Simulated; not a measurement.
Values are calculated unless marked as measured or tabulated.
Species: At19+. Configuration: [Kr] 4d10 4f14 5s2 5p4. Level of theory: non-relativistic Kohn-Sham, LDA (Slater exchange, Perdew-Wang correlation), spin-unpolarised, spherical densities, point nucleus; relativity is left out, which matters for an element this heavy (a radial shooting solver on a logarithmic mesh with Libxc functionals).

Normalised radial functions P(r) = r R(r), r in bohr:

```
   r/bohr * 4p, o 4f (the largest magnitude, 1.72, reaches the edge; | marks zero, & curves that meet)
0.0006843                             &
0.0009054                             &
 0.001198                             &
 0.001585                             &
 0.002097                             &
 0.002775                             &
 0.003701                             o*
 0.004897                             o*
 0.006479                             o *
 0.008573                             o  *
  0.01134                             o   *
  0.01513                             o     *
  0.02002                             o       *
  0.02649                             o          *
  0.03505                             o           *
  0.04637                             |o         *
  0.06135                             | o  *
  0.08183                         *   |   o
   0.1083               *             |      o
   0.1433            *                |           o
   0.1895                      *      |                 o
   0.2508                             |           *           o
   0.3318                             |                         o*
   0.4426                             |                     o    *
   0.5856                             |              o*
   0.7748                             |     * o
    1.025                             |* o
    1.356                             *o
    1.795                             &
    2.394                             &
    3.167                             &
    4.191                             &
```

4p: eigenvalue -1110.0 eV, 2 radial nodes at r = 0.0728, 0.211 bohr, <r> = 0.406 bohr, 90 % of the charge inside 0.585 bohr. 4f: eigenvalue -627.30 eV, 0 radial nodes, <r> = 0.400 bohr, 90 % of the charge inside 0.621 bohr.

Run time: the run behind this needed 0.13 s of wall time on one thread (processor not recorded).
